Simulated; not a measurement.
Spin states of IrH4, started tetrahedral. Each multiplicity (2, 4, 6) was relaxed separately, from its own PBE0/def2-TZVP with def2 ECPs geometry; that of the doublet:

```xyz
5

Ir     0.0822    -0.1469    -0.1191
H     -0.0187     0.0001     1.4021
H      1.6421     0.2314    -0.3964
H     -0.6312     1.1657    -0.4567
H     -1.0744    -1.2503    -0.4299
```

Charge 0. Energies are electronic, without zero-point terms. Only these multiplicities were tried. The multiplicity alone is fixed; the spatial state is the one that the search reached.

Results with CCSD(T)/def2-TZVP with def2 ECPs (unrestricted):

```json
[
 {"state": "doublet", "ΔE (kcal/mol)": "0.0", "<S²> of the reference": "0.77", "point group": "C2v", "bonding": "same bonds, four-coordinate with largest angles of 143° and 102°", "Hessian": "minimum"},
 {"state": "quartet", "ΔE (kcal/mol)": "36.1", "<S²> of the reference": "3.77", "point group": "Cs", "bonding": "same bonds, four-coordinate with largest angles of 141° and 138°", "Hessian": "not tested (no Hessian)"},
 {"state": "sextet", "ΔE (kcal/mol)": "98.4", "<S²> of the reference": "8.76", "point group": "Td", "bonding": "same bonds, tetrahedral", "Hessian": "minimum"}
]
```

- doublet: distances Ir1–H2 1.537 Å, Ir1–H3 1.625 Å, Ir1–H4 1.537 Å, Ir1–H5 1.625 Å; angles at Ir1 97, 102, 102, 102, 102, 143°.
- quartet: distances Ir1–H2 1.613 Å, Ir1–H3 1.619 Å, Ir1–H4 1.619 Å, Ir1–H5 1.632 Å; angles at Ir1 69, 69, 107, 107, 138, 141°.
- sextet: distances Ir1–H2 1.692 Å, Ir1–H3 1.692 Å, Ir1–H4 1.692 Å, Ir1–H5 1.692 Å; angles at Ir1 109, 109, 109, 109, 109, 109°.

Frozen orbitals beyond the core potentials: 0. Spin–orbit coupling is left out, which matters for heavy atoms.
